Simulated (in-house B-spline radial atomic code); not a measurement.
Ionisation energies along the 11-electron series, configuration [Ne] 3s1, as differences of self-consistent energies. NIST's values go from ground level to ground level; the uncertainty of those that are theory runs from under 0.1 % in few-electron ions to several per cent in heavy many-electron ones. Computed with a radial B-spline atomic code at the basis-set limit: non-relativistic Hartree-Fock, average of the configuration, point nuclei.

For ions that NIST doesn't list, the configuration is carried over from the isoelectronic series.

This level leaves out relativity, spin-orbit splitting included, which matters for heavy ions.

```
   ion  configuration after  ionisation energy (eV)  IE/(q+1)² (eV)  -ε less Coulomb ΔSCF (eV)  tabulated value (eV)  computed minus tabulated (eV)
 Lr92+         [He] 2s2 2p6                 13687.1          1.5825                   0.077195                 16200                          -2513
 Rf93+         [He] 2s2 2p6                       ?               ?                          ?                     ?                              ?
 Db94+         [He] 2s2 2p6                 14268.9           1.581                   0.077325                 17100                          -2831
 Sg95+         [He] 2s2 2p6                 14564.3          1.5803                   0.077387                 17500                          -2936
 Bh96+         [He] 2s2 2p6                 14862.8          1.5796                   0.077449                 18000                          -3137
 Hs97+         [He] 2s2 2p6                 15164.3           1.579                   0.077509                 18400                          -3236
 Mt98+         [He] 2s2 2p6                 15468.8          1.5783                   0.077568                 18900                          -3431
 Ds99+         [He] 2s2 2p6                 15776.3          1.5776                   0.077627                 19400                          -3624
Rg100+         [He] 2s2 2p6                       ?               ?                          ?                     -                              -
Cn101+         [He] 2s2 2p6                 16400.4          1.5764                    0.07774                     -                              -
Fl103+         [He] 2s2 2p6                       ?               ?                          ?                     -                              -
Mc104+         [He] 2s2 2p6                 17359.3          1.5745                   0.077902                     -                              -
Lv105+         [He] 2s2 2p6                 17685.0           1.574                   0.077954                     -                              -
Ts106+         [He] 2s2 2p6                 18013.7          1.5734                   0.078005                     -                              -
Og107+         [He] 2s2 2p6                 18345.4          1.5728                   0.078055                     -                              -
```

Fill in the row of Rf93+.

ionisation energy (eV): 13976.5; IE/(q+1)² (eV): 1.5818; -ε less Coulomb ΔSCF (eV): 0.077261; tabulated value (eV): 16700; computed minus tabulated (eV): -2724.

Fill in the row of Rg100+.

ionisation energy (eV): 16086.9; IE/(q+1)² (eV): 1.577; -ε less Coulomb ΔSCF (eV): 0.077684.

Fill in the row of Fl103+.

ionisation energy (eV): 17036.6; IE/(q+1)² (eV): 1.5751; -ε less Coulomb ΔSCF (eV): 0.077849.

Timing: 30 timed runs behind this took 0.02 to 0.04 s of wall time each (median 0.03 s), on one thread (processor not recorded).
